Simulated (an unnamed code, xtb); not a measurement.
**Isomers of ClF2GaH2OSi in order of energy**

7 gas-phase structures of ClF2GaH2OSi, found in a search over its isomers (lower ones may exist). Each was relaxed with GFN2-xTB; where two conformers were screened, the lower at r2SCAN-D4/def2-SVP//GFN2-xTB is listed:

A. `F[SiH2][O][Ga]([F])[Cl]`, a singlet
B. `[F][GaH][O][Si@H](F)Cl`, a singlet
C. `O[Si@H](Cl)[Ga]([F])[F]`, a singlet
D. `O[Si@H](F)[Ga]([F])[Cl]`, a singlet
E. a singlet given by its coordinates
F. `F[SiH](F)[O][GaH][Cl]`, a singlet
G. a singlet given by its coordinates

G (Å):

```xyz
8

Cl    0.7527    1.2415    3.1701
F    -2.2518   -0.9794    0.4864
F     0.1583   -0.7107   -0.1059
Ga    0.6532    1.3945    1.1155
O    -1.0730    1.4040    0.4304
Si   -1.3151    0.0256   -0.3071
H    -1.6055    0.0642   -1.7095
H     1.6633    1.7241    0.0237
```

Close contacts (Å): Cl1–Ga4 2.06, F2–Si6 1.59, F3–Si6 1.66, Ga4–O5 1.86, Ga4–Si6 2.79, O5–Si6 1.58, Ga4–H8 1.52, Si6–H7 1.43.

E (Å):

```xyz
8

Cl   -0.2602    2.0706    1.7082
F    -1.6445   -0.8031   -1.7466
F    -0.3750   -0.9399    0.3795
Ga    0.3712    2.8712   -0.8815
O     0.1766    1.0061   -1.1895
Si   -0.1754   -0.5319   -1.1786
H    -0.4216    0.8364    1.4615
H     0.7759   -1.4113   -1.7957
```

Close contacts (Å): Cl1–Ga4 2.78, F2–Si6 1.60, F3–Si6 1.62, Ga4–O5 1.90, O5–Si6 1.58, Cl1–H7 1.27, Si6–H8 1.43.

Problem. Make a reasoned guess at their ranking by r2SCAN-D4/def2-SVP//GFN2-xTB single-point energy.

Solution. Calculated order at r2SCAN-D4/def2-SVP//GFN2-xTB: F (0.000), G (0.113), B (0.752), A (0.827), E (0.891), D (1.303), C (2.065) eV.

Energies above the lowest of each column, in eV; the last columns are at r2SCAN-D4/def2-SVP geometries and were run for some of them only (a dash: not run or not comparable):

```
structure  GFN2-xTB  HF/STO-3G  r2SCAN-D4/def2-SVP//GFN2-xTB  r2SCAN-D4/def2-SVP  CCSD(T)/def2-SVP + ΔMP2/def2-TZVPP
        F     0.034      0.000                         0.000               0.000                               0.000
        G     0.083      0.157                         0.113        relaxes to F                                   –
        B     0.747      0.919                         0.752               0.737                               0.867
        A     0.247      0.497                         0.827               0.874                               0.978
        E     0.000      4.462                         0.891                   –                                   –
        D     0.435      2.006                         1.303                   –                                   –
        C     0.896      3.357                         2.065                   –                                   –
```

CCSD(T)/def2-SVP + ΔMP2/def2-TZVPP puts F lowest of those it was run on; GFN2-xTB picks E. Some further structures that were screened fall inside this span and aren't listed. Flexible structures stand in one conformer each, not always the lowest. Frequencies (r2SCAN-D4/def2-SVP) were run for A, B, F alone. The ΔMP2 step shifts differences by up to 0.233 eV, which makes them less sure. ΔMP2 is the change of the MP2 energy from the smaller to the larger basis.

Over these structures GFN2-xTB departs from r2SCAN-D4/def2-SVP//GFN2-xTB by 0.429 eV on average once a common shift is removed. The r2SCAN-D4/def2-SVP//GFN2-xTB energy: about 3.3 s on a shared host (unnamed code, xtb 6.7.1).

Hardware for the timed runs behind this: 2 threads of Arm Neoverse V2. The machines were shared with other jobs. The unnamed code was a development build.
